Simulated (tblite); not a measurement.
C6H9BF (doublet state).
Numbering: `[CH2:1]=[CH:2][CH2:3][B:4]/[CH:5]=[CH:6]\[CH2:7][F:8]` (hydrogens: H9, H10 on C1; H11 on C2; H12, H13 on C3; H14 on C5; H15 on C6; H16, H17 on C7)
Bond orders are those of one Lewis drawing.

Computed with GFN2-xTB (tblite), gas phase: L-BFGS steps from a force-field or distance-geometry start until the largest atomic force falls under 0.01 eV/Å.

The end geometry, which sets the zero of energy:
```
atom  x, y, z in Å
C1      2.7617    0.9283   -0.4216
C2      2.0442   -0.1212   -0.7755
C3      1.4450   -1.1005    0.1981
B4     -0.0953   -1.0948    0.1706
C5     -1.5133   -1.1194   -0.0263
C6     -2.4972   -0.2064    0.3211
C7     -2.1629    1.0908    0.9529
F8     -2.0053    2.1057   -0.0009
H9      2.9851    1.1449    0.6108
H10     3.1570    1.6179   -1.1471
H11     1.8259   -0.3101   -1.8178
H12     1.7707   -2.1101   -0.0795
H13     1.8533   -0.9080    1.1950
H14    -1.8873   -2.0200   -0.5116
H15    -3.5265   -0.3799    0.0543
H16    -2.9574    1.4494    1.6168
H17    -1.2047    1.0455    1.4828
```

**Question.** These geometries come from the run, each turned onto the end geometry. Order them by energy, lowest first.
A.
```
atom  x, y, z in Å
C1      3.0947    0.7199   -0.0453
C2      2.3841   -0.0893   -0.8164
C3      1.4481   -1.1482   -0.2808
B4     -0.0649   -0.8084   -0.2309
C5     -1.3640   -0.9384    0.3569
C6     -2.4695   -0.1822    0.6748
C7     -2.6000    1.2940    0.5130
F8     -3.8966    1.6683    0.8007
H9      3.0183    0.6952    1.0364
H10     3.7801    1.4561   -0.4476
H11     2.4745   -0.0444   -1.9000
H12     1.5648   -2.0323   -0.9211
H13     1.8207   -1.4261    0.7125
H14    -1.5059   -2.0082    0.5519
H15    -3.3274   -0.6450    1.1360
H16    -1.9691    1.8814    1.2019
H17    -2.3950    1.6196   -0.5196
```
B.
```
atom  x, y, z in Å
C1      2.3733    1.0050   -0.2072
C2      1.8980   -0.1469   -0.6458
C3      1.4493   -1.2664    0.2539
B4     -0.0939   -1.3083    0.2689
C5     -1.5004   -1.2064   -0.0006
C6     -2.3405   -0.1220    0.1740
C7     -1.8133    1.1876    0.6446
F8     -2.7741    2.1682    0.5733
H9      2.5025    1.2012    0.8447
H10     2.6566    1.7982   -0.8770
H11     1.7675   -0.3192   -1.7051
H12     1.8237   -2.2150   -0.1416
H13     1.8934   -1.1393    1.2454
H14    -1.9977   -2.1151   -0.3312
H15    -3.3995   -0.1841   -0.0039
H16    -1.4887    1.1498    1.6967
H17    -0.9632    1.5246    0.0331
```
C.
```
atom  x, y, z in Å
C1      2.7102    0.9338   -0.3438
C2      2.0580   -0.1417   -0.7444
C3      1.4559   -1.1581    0.1882
B4     -0.0833   -1.1324    0.1456
C5     -1.5059   -1.1306   -0.0174
C6     -2.4637   -0.1770    0.2910
C7     -2.1111    1.1445    0.8660
F8     -2.4849    2.1911    0.0288
H9      2.8740    1.1449    0.6997
H10     3.1074    1.6518   -1.0406
H11     1.8959   -0.3268   -1.7971
H12     1.7718   -2.1577   -0.1302
H13     1.8574   -1.0061    1.1952
H14    -1.9137   -2.0516   -0.4317
H15    -3.5066   -0.3540    0.0853
H16    -2.6355    1.3410    1.8120
H17    -1.0330    1.2408    1.0156
```
D.
```
atom  x, y, z in Å
C1      2.8352    0.8724   -0.0764
C2      1.8909    0.0972   -0.5761
C3      1.4441   -1.1829    0.0770
B4     -0.0844   -1.1879    0.2960
C5     -1.5139   -1.2349    0.2832
C6     -2.4680   -0.2367    0.3810
C7     -2.0884    1.2020    0.4045
F8     -3.2029    2.0050    0.4375
H9      3.3396    0.6217    0.8423
H10     3.1610    1.7732   -0.5669
H11     1.3890    0.3572   -1.4989
H12     1.7044   -2.0006   -0.6040
H13     2.0327   -1.3343    0.9866
H14    -1.9236   -2.2416    0.2233
H15    -3.5209   -0.4538    0.4215
H16    -1.4835    1.4687    1.2845
H17    -1.5182    1.4874   -0.4929
```
E.
```
atom  x, y, z in Å
C1      3.1374    0.6916   -0.0524
C2      2.4715   -0.1382   -0.8347
C3      1.3709   -1.0266   -0.3209
B4     -0.0672   -0.4669   -0.1847
C5     -1.2846   -0.8426    0.4916
C6     -2.4741   -0.2259    0.7693
C7     -2.6268    1.2382    0.5374
F8     -3.9045    1.6381    0.8406
H9      2.9020    0.7675    0.9986
H10     3.9187    1.3315   -0.4263
H11     2.6837   -0.2225   -1.8986
H12     1.1544   -1.8135   -1.0544
H13     1.6927   -1.5076    0.6166
H14    -1.2666   -1.9354    0.6072
H15    -3.3385   -0.7790    1.1045
H16    -1.9329    1.8257    1.1565
H17    -2.4432    1.4778   -0.5282
```

**Answer.** C (0.007 eV), B (0.037 eV), D (0.076 eV), A (0.239 eV), E (0.461 eV).

In the order of the answer:

| step | E above end (eV) | largest force (eV/Å) | rms force component (eV/Å) | rms distance from end (Å) | rms bond change (Å) | bond most changed (Å) |
| --- | --- | --- | --- | --- | --- | --- |
| 189 | 0.007 | 0.10 | 0.027 | 0.214 | 0.003 | C7–F8 -0.010 |
| 147 | 0.037 | 0.03 | 0.008 | 0.643 | 0.007 | C7–F8 -0.027 |
| 75 | 0.076 | 0.07 | 0.021 | 0.828 | 0.007 | C7–F8 -0.028 |
| 30 | 0.239 | 0.37 | 0.092 | 1.050 | 0.008 | C7–F8 -0.022 |
| 9 | 0.461 | 0.50 | 0.132 | 1.120 | 0.011 | C7–F8 -0.029 |

What follows is the cost of the whole relaxation. Hardware: one thread of an Arm Neoverse V1, shared host with 32 logical CPUs at a one-minute load of 22. Cost: 1.4 s of wall time.
